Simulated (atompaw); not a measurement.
## PBE PAW (atompaw) dataset for cobalt (Co), scalar-relativistic all-electron reference.

* Element: Co (Z = 27)
* Generator: atompaw 4.2.0.5
* Type: PAW
* Functional: PBE
* Relativity: scalar-relativistic
* Frozen core: [Ar]
* Valence charge: 9
* Reference configuration: 3d7 4s2 4p0
* Partial waves: 4s (bound): rc 2.55 bohr; 4s channel at 0.65 Ry: rc 2.55 bohr; 4p (bound, empty): rc 2.55 bohr; 4p channel at 0.4 Ry: rc 1.05 bohr; 3d (bound): rc 1.55 bohr; 3d channel at 0.2 Ry: rc 1.55 bohr
* Local potential: bessel scheme, radius 2.05 bohr
* Core correction: smooth core density matched at 2.25 bohr
* Augmentation charge: sinc compensation charge, radius 1.85 bohr; PAW radius 2.55 bohr; waves and projectors: modrrkj vanderbiltortho

All-electron outer shells of the reference configuration (PBE, scalar-relativistic, ld1.x):

| shell | level (eV) | outermost node (bohr) | outermost maximum (bohr) |
| --- | --- | --- | --- |
| 3s | -102.40 | 0.31 | 0.66 |
| 3p | -65.64 | 0.28 | 0.68 |
| 3d | -8.20 | – | 0.66 |
| 4s | -5.47 | 0.96 | 2.32 |
| 4p | -1.28 | 1.05 | 3.25 |

Task: Is a potential produced?

Result: No. atompaw 4.2.0.5 stopped with "atompaw: The overlap operator has at least one negative eigenvalue!": the overlap operator built from these waves and projectors is not positive definite.

Timing: the atompaw run behind this lasted 5 s of wall time on one thread (processor not recorded).
